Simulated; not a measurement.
The americium ion Am11+, 84 electrons, occupied as [Hg] 5f2 6p2 (the NIST ground configuration). All-electron calculation, Dirac Kohn-Sham, PBE, spin-unpolarised, spherical densities, point nucleus; open shells are shared between the two j in proportion to 2j + 1. Program: a radial shooting solver on a logarithmic mesh with Libxc functionals.

Unscreened Slater integrals over Kohn-Sham orbitals (hartree). Large and small components are both included.

F0(6p3/2,6p3/2): 0.61893
F2(6p3/2,6p3/2): 0.34162
F0(6p3/2,5f7/2): 0.70196
F2(6p3/2,5f7/2): 0.31261
G2(6p3/2,5f7/2): 0.16494
G4(6p3/2,5f7/2): 0.13257
F0(6p3/2,5f5/2): 0.70429
F2(6p3/2,5f5/2): 0.31044
G2(6p3/2,5f5/2): 0.15968
G4(6p3/2,5f5/2): 0.12907
F0(6p3/2,6p1/2): 0.64624
G2(6p3/2,6p1/2): 0.33510
F0(5f7/2,5f7/2): 0.88778
F2(5f7/2,5f7/2): 0.46114
F4(5f7/2,5f7/2): 0.30877
F6(5f7/2,5f7/2): 0.22964
F0(5f7/2,5f5/2): 0.89353
F2(5f7/2,5f5/2): 0.46381
F4(5f7/2,5f5/2): 0.31048
G2(5f7/2,5f5/2): 0.46312
G4(5f7/2,5f5/2): 0.31010
G6(5f7/2,5f5/2): 0.23062
F0(5f7/2,6p1/2): 0.75155
G4(5f7/2,6p1/2): 0.17636
F0(5f5/2,5f5/2): 0.89942
F2(5f5/2,5f5/2): 0.46672
F4(5f5/2,5f5/2): 0.31242
F0(5f5/2,6p1/2): 0.75447
G2(5f5/2,6p1/2): 0.22396
F0(6p1/2,6p1/2): 0.68026

Cost: the calculation behind this needed 0.23 s (wall time) on one thread (processor not recorded).
